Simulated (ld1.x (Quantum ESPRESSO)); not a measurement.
## lawrencium (Lr) PAW: all-electron and pseudo phase curves

ld1.x (Quantum ESPRESSO) 7.5 input, shortened:

```
&input
   title='Lr', zed=103., rel=1, dft='REVPBE', iswitch=3,
   config='[Rn] 5f14 6d1 7s1 7p1'
 /
 &inputp
   pseudotype=3, lpaw=.true., tm=.true., lloc=-1, rcloc=1.95,
   nlcc=.true., new_core_ps=.true.,
   which_augfun='PSQ', rmatch_augfun_nc=.true.
 /
6
6S  1  0   2.00   0.00  1.85  2.05  0.0
7S  2  0   1.00   0.00  1.85  2.05  0.0
6P  2  1   6.00   0.00  2.25  2.90  0.0
7P  3  1   1.00   0.00  2.25  2.90  0.0
6D  3  2   1.00   0.00  2.45  3.05  0.0
6D  3  2   0.00  -0.13  2.45  3.05  0.0
 &test
   configts(1)='6s2 6p6 6d1 7s1 7p1'
 /
```

The phase is arctan(r·u′/u) with u = r·R(r), unwrapped; energies in Ry, scanned from -7 to 5 Ry. A pole is an energy at which the radial function vanishes at the test radius. The pseudo phase is shifted by a multiple of π to meet the all-electron one at the reference energy, and phase errors are pseudo minus all-electron; the curves can meet again beyond the range given. Levels narrower than the energy grid can be missing from the lists of poles. n/a: not evaluated, since a narrow level or a reset projector energy made the automatic matching unsafe.

Q: For each channel, where are the poles, and over which energies does the pseudopotential scatter like the atom?

A:

```
channel  radius (bohr)  reference energy (Ry)  poles, all-electron       poles, pseudo  unbroken range about the reference energy with phases within 0.05 rad  phase error 1 Ry above the reference energy (rad)
      s           3.31                  -0.46                 0.72                0.72                                                                    n/a                                                n/a
      p           3.31                  -0.13          -2.28, 2.29  -2.27, -2.01, 1.78                                                            -1.7 to 0.3                                             -0.078
      d           3.31                  -0.18           0.32, 4.61          0.32, 3.81                                                              below 1.6                                             -0.002
```

The ghost test of this file was not conclusive. Its overlap operator is not positive definite in a basis up to 400 Ry (lowest eigenvalue p -0.43), so the file is unfit for use: the generalised eigenproblem breaks down once the basis is large enough, and its test numbers describe a broken file.

Phases in the d channel:

| E (Ry) | all-electron | pseudo |
| --- | --- | --- |
| -7.00 | 1.455 | 1.455 |
| -6.74 | 1.453 | 1.453 |
| -6.48 | 1.451 | 1.450 |
| -6.22 | 1.448 | 1.448 |
| -5.96 | 1.445 | 1.445 |
| -5.70 | 1.442 | 1.442 |
| -5.44 | 1.439 | 1.439 |
| -5.18 | 1.436 | 1.436 |
| -4.92 | 1.432 | 1.432 |
| -4.66 | 1.428 | 1.428 |
| -4.40 | 1.424 | 1.424 |
| -4.14 | 1.419 | 1.419 |
| -3.88 | 1.414 | 1.414 |
| -3.62 | 1.408 | 1.408 |
| -3.36 | 1.401 | 1.401 |
| -3.10 | 1.394 | 1.393 |
| -2.84 | 1.385 | 1.385 |
| -2.58 | 1.375 | 1.375 |
| -2.32 | 1.363 | 1.362 |
| -2.06 | 1.348 | 1.347 |
| -1.80 | 1.329 | 1.329 |
| -1.54 | 1.304 | 1.304 |
| -1.28 | 1.268 | 1.268 |
| -1.02 | 1.213 | 1.213 |
| -0.76 | 1.108 | 1.108 |
| -0.50 | 0.828 | 0.827 |
| -0.24 | -0.393 | -0.393 |
| 0.02 | -1.324 | -1.325 |
| 0.28 | -1.550 | -1.551 |
| 0.54 | -1.657 | -1.657 |
| 0.80 | -1.733 | -1.735 |
| 1.06 | -1.809 | -1.814 |
| 1.32 | -1.905 | -1.917 |
| 1.58 | -2.058 | -2.093 |
| 1.84 | -2.370 | -2.497 |
| 2.10 | -3.091 | -3.425 |
| 2.36 | -3.896 | -4.122 |
| 2.62 | -4.261 | -4.390 |
| 2.88 | -4.426 | -4.518 |
| 3.14 | -4.518 | -4.595 |
| 3.40 | -4.577 | -4.648 |
| 3.66 | -4.619 | -4.691 |
| 3.92 | -4.651 | -4.728 |
| 4.18 | -4.677 | -4.765 |
| 4.44 | -4.699 | -4.805 |
| 4.70 | -4.719 | -4.856 |
| 4.96 | -4.738 | -4.930 |

Run time: the calculation behind this needed 1.6 s on one thread (processor not recorded).
